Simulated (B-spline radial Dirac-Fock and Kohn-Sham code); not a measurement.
# Characteristic X-ray lines: Bh⁷²⁺

System: the Bh⁷²⁺ ion, configuration [Ar] 3d10 4s2 4p5 (predicted ground configuration).

Input file task.json (cfg lists n, l and occupation; rrms is the nuclear radius in fm):

```json
{"items": [{
  "Z": 107,
  "q": 72,
  "cfg": [[1, 0, 2], [2, 0, 2], [2, 1, 6], [3, 0, 2], [3, 1, 6], [3, 2, 10], [4, 0, 2], [4, 1, 5]],
  "A": 270,
  "rrms": 5.9733,
  "do": ["binding"]
}]}
```

Command: `python xray_run.py task.json out`

These are calculated numbers from a radial atomic solver; the model is relaxed Dirac-Fock hole states (ΔSCF) with Breit and QED corrections and a finite nucleus. A line energy is the difference of two single-hole energies; the list is a selection of electric-dipole transitions between resolved j subshells. Correlation and solid-state effects are left out.

```
line  energy (eV)  wavelength (Å)
 Kβ3     160561.9        0.077219
 Kα2     136136.9        0.091073
 Lγ5      31034.6         0.39950
 Lβ1      27174.9         0.45624
 Lβ4      25455.0         0.48707
  Lη      23964.8         0.51736
```
